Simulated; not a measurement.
PBE exchange is replaced step by step with exact exchange (0 % is PBE, 25 % PBE0; no dispersion term), basis def2-SVP. System: trans-Ru(SnMe3)2(CO)4 (C10H18O4RuSn2). Charge 0, multiplicity 1. Geometry: PBE-D4/def2-SVP, each spin state at its own.

Geometry of the singlet:

```xyz
35

Ru   -0.004    0.001    0.008
Sn    1.560    2.150    0.666
C     2.954    2.610   -0.953
C     0.353    3.927    1.061
C     2.733    1.707    2.456
H     3.582    3.479   -0.671
H     2.400    2.852   -1.881
H     3.611    1.739   -1.146
H    -0.239    4.197    0.165
H    -0.341    3.738    1.903
H     1.016    4.775    1.325
H     2.062    1.481    3.307
H     3.386    0.832    2.274
H     3.364    2.580    2.716
Sn   -1.561   -2.151   -0.663
C    -2.836   -1.647   -2.365
C    -0.339   -3.875   -1.215
C    -2.855   -2.725    1.001
H    -3.468   -2.517   -2.632
H    -2.214   -1.372   -3.239
H    -3.491   -0.792   -2.109
H     0.299   -3.626   -2.086
H     0.311   -4.172   -0.370
H    -0.996   -4.726   -1.482
H    -2.247   -3.002    1.884
H    -3.518   -1.882    1.274
H    -3.478   -3.593    0.706
C     1.585   -1.100    0.002
O     2.541   -1.755    0.001
C    -1.593    1.102    0.015
O    -2.549    1.757    0.019
C     0.247    0.378   -1.872
O     0.394    0.603   -2.999
C    -0.258   -0.376    1.887
O    -0.410   -0.599    3.014
```

In the def2 sets Ru, Sn take a core potential; there is no spin–orbit coupling. The name describes the singlet; other states may take another shape.

```tsv
exact exchange (%)	HOMO (eV)	LUMO (eV)	gap (eV)	triplet − singlet (kJ/mol)
5	-5.40	-2.30	3.10	257.0
15	-5.75	-1.93	3.82	274.2
35	-6.47	-1.19	5.28	306.5
50	-7.01	-0.63	6.39	328.6
```

Fit a straight line to the column «triplet − singlet (kJ/mol)» against the share of exact exchange and predict its value at 10 %.

With x = exact exchange (%) and y = triplet − singlet (kJ/mol): mean x = 26.25, mean y = 291.6; Σ(x − x̄)(y − ȳ) = 1940, Σ(x − x̄)² = 1219; slope b = 1.591, intercept a = ȳ − b·x̄ = 249.8. The residuals of the fitted rows reach 1.0. At x = 10 the line gives 249.8 + (1.591 × 10) = 265.7; the run gave 265.7, the same within rounding.

Cost: 10 timed runs behind this (inputs of 35 atoms) took 3.8 to 11 s of wall time each (median 6.7 s), on one NVIDIA H100 GPU, with 2 threads of AMD EPYC 7R13. Launch command: `dft run in.yaml --threads 2 --pin off --events-out ev --progress --plain --max-ram 32768MiB --backend cuda --devices 0, --max-vram 18GiB`. The hosts and some GPUs were shared with other jobs. The program was a development build.
